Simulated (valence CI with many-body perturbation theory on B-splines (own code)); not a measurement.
# Run record, Hs XXVIII

Calculated by valence CI with perturbative core correlation (CI+MBPT): three valence electrons over a frozen Dirac-Fock core [Xe] 4f14 5d10, a basis of 8 s, 8 p, 9 d, 9 f, 6 g, 3 h, 2 i functions for each j, with the one-electron correlation potential Σ1 (screened to all orders), the two-electron term Σ2, the three-electron term Σ3, Breit, model QED; selected single and double excitations, second order for the rest (own B-spline code, finite nucleus).

Command, and the settings that its task file holds:

```sh
python run_cv.py task.json out
```

```
atom Hs  Z=108  mass_number=269  rms_radius_fm=5.9666
core [Xe] 4f14 5d10
valence 5f1 6s2
avg = 1
basis = L
breit = 1
cap = 40000
capref = 1200
cscale = 1
de = 0.0
dress = 0
eps = 2e-08
h = 0.27
hh = 1
l2 = 3
lcore = 6
maxit = 60
n2 = 5
natural = 1
nlev = 60
nno = [5, 5, 6, 7, 5, 3, 2]
nroot = 26
nsp = [3, 3, 3, 2, 1, 0, 0]
pt2 = 1
qed = 1
rpa = 1
s1 = 1
s2 = 1
s3 = 1
screen = 1
tol = 2e-05
```

It took 2.9 min on 1 thread of Intel(R) Xeon(R) Platinum 8488C (Sapphire Rapids) (shared host).

Log. The first blocks belong to the next ion, which gives the ionisation energy. Fields: 2J, parity (1 odd), roots, reference size, generating configurations, candidates as configurations/state functions, variational space P, stored matrix elements, Davidson steps; e2 is the range of second-order energies in hartree. The first line gives the box (bohr), its intervals, the orbitals and the steps of their self-consistent field. Window is the range of levels sought, series limit the energy at which the first omitted orbital would enter, core excitation an estimate of the first excitation out of the core, left out the lowest levels not solved, and shifts from estimates the range by which levels moved from their first estimate, all in cm⁻¹.

```
rmax 6.7 intervals 59 orbitals 82 references ['5f 6s2', '5f2 6s', '5f3', '6s2 6p', '5f 6s 6p'] scf 4 t 1.5
2J=8 par=0 roots 2 ref 27 generators 2 cand 1189/1189 P 730/730 nnz 0 it 0
2J=8 par=0 roots 2 ref 27 generators 7 cand 486/486 P 947/947 nnz 0 it 0
   second order: generators 10 cand 269/269 e2 -0.00000 -0.00000
2J=4 par=0 roots 2 ref 41 generators 3 cand 1149/1149 P 733/733 nnz 0 it 0
2J=4 par=0 roots 2 ref 41 generators 9 cand 457/457 P 936/936 nnz 0 it 0
   second order: generators 10 cand 254/254 e2 -0.00000 -0.00000
2J=10 par=0 roots 2 ref 14 generators 3 cand 938/938 P 607/607 nnz 0 it 0
2J=10 par=0 roots 2 ref 14 generators 7 cand 345/345 P 756/756 nnz 0 it 0
   second order: generators 10 cand 196/196 e2 -0.00000 -0.00000
reference levels 682, estimated 67, window 178139 1/cm; series limit 2850832, core excitation 1472207
2J=9 par=1 roots 7 ref 38 generators 4 cand 2731/9689 P 1808/7240 nnz 1.4e+07 it 5
2J=9 par=1 roots 7 ref 38 generators 11 cand 5773/19717 P 2413/9370 nnz 2.3e+07 it 5
   second order: generators 13 cand 5168/17587 e2 -0.00002 -0.00001
2J=7 par=0 roots 4 ref 78 generators 3 cand 3734/12312 P 2167/6705 nnz 9.4e+06 it 4
2J=7 par=0 roots 4 ref 78 generators 10 cand 8215/26550 P 3130/10358 nnz 2.2e+07 it 5
   second order: generators 23 cand 12637/41588 e2 -0.00003 -0.00001
2J=3 par=1 roots 6 ref 40 generators 6 cand 3530/8056 P 1802/5065 nnz 6.8e+06 it 5
2J=3 par=1 roots 6 ref 40 generators 12 cand 5409/13379 P 2514/6987 nnz 1.2e+07 it 5
   second order: generators 18 cand 9401/23174 e2 -0.00001 -0.00001
2J=9 par=0 roots 4 ref 69 generators 3 cand 3535/11680 P 2195/6670 nnz 9.3e+06 it 4
2J=9 par=0 roots 4 ref 69 generators 11 cand 7743/25679 P 3148/10175 nnz 2.1e+07 it 4
   second order: generators 22 cand 10829/36891 e2 -0.00002 -0.00001
2J=3 par=0 roots 4 ref 61 generators 3 cand 3135/8021 P 2313/5427 nnz 6e+06 it 4
2J=3 par=0 roots 4 ref 61 generators 13 cand 8566/21372 P 3281/8076 nnz 1.2e+07 it 5
   second order: generators 24 cand 11321/28440 e2 -0.00002 -0.00001
2J=5 par=1 roots 7 ref 45 generators 6 cand 5281/13421 P 2285/7276 nnz 1.2e+07 it 5
2J=5 par=1 roots 7 ref 45 generators 17 cand 8074/22998 P 3353/10290 nnz 2.1e+07 it 8
   second order: generators 21 cand 11053/32667 e2 -0.00003 -0.00001
2J=5 par=0 roots 4 ref 77 generators 3 cand 3658/11161 P 2212/6294 nnz 8.1e+06 it 4
...
2J=1 par=1 roots 2 ref 21 generators 7 cand 4629/7467 P 1990/3483 nnz 2.9e+06 it 4
   second order: generators 10 cand 5994/9642 e2 -0.00001 -0.00001
2J=13 par=0 roots 2 ref 33 generators 2 cand 2289/7098 P 1611/4119 nnz 4.1e+06 it 4
2J=13 par=0 roots 2 ref 33 generators 5 cand 5272/16699 P 2275/6359 nnz 9.3e+06 it 5
   second order: generators 14 cand 8520/25614 e2 -0.00002 -0.00002
2J=17 par=1 roots 1 ref 2 generators 1 cand 1070/2468 P 844/2235 nnz 0 it 4
2J=17 par=1 roots 1 ref 2 generators 1 cand 843/1923 P 1065/2797 nnz 2.3e+06 it 4
   second order: generators 4 cand 4032/11512 e2 -0.00001 -0.00001
left out: unestimated 371300, estimated 226986, shifts from estimates -21 to 16
operators 9.4
```

The Davidson iterations converged.

The last digits are not significant, and no measured levels were compared; by estimate large intervals hold to a few tenths of a per cent, small ones and those within an open d or f shell to about a per cent. Core correlation moves these levels by up to 10000 cm⁻¹, and in measured spectra 5 to 20 % of such shifts remained as error; rates that hang on mixing are uncertain with them. The start configuration was taken from a lighter ion of the sequence.

- Valence energy: -80.31083 hartree
- Ionisation energy: 693.41 eV
- Reference configurations for the orbitals: 5f 6s2, 5f2 6s, 5f3, 6s2 6p, 5f 6s 6p
- Radial orbitals: 82
- Box radius: 6.73 bohr
- Largest variational space: 11152
- Lowest levels: (5f5/2^3) J=9/2 0.0, (5f5/2^2 6s) J=7/2 21858, (5f5/2^3) J=3/2 23978, (5f5/2^2 6s) J=9/2 30582, (5f5/2^2 6s) J=3/2 36837, (5f5/2^3) J=5/2 38042, (5f5/2^2 6s) J=5/2 43464, (5f5/2^2 5f7/2) J=11/2 [a] 45598, (5f5/2^2 5f7/2) J=9/2 [a] 59527, (5f5/2^2 5f7/2) J=13/2 66972, (5f5/2^2 5f7/2) J=5/2 [a] 67320, (5f5/2^2 5f7/2) J=3/2 [a] 67787, (5f5/2^2 5f7/2) J=7/2 [a] 69632, (5f5/2 6s^2) J=5/2 71691 cm⁻¹

Levels are named by their leading jj configuration (3d3/2^4 stands for four electrons in 3d with j = 3/2), which in mixed levels can hold well under half, so a name can repeat and another be missing. Letters in brackets count levels of one name in rising energy.
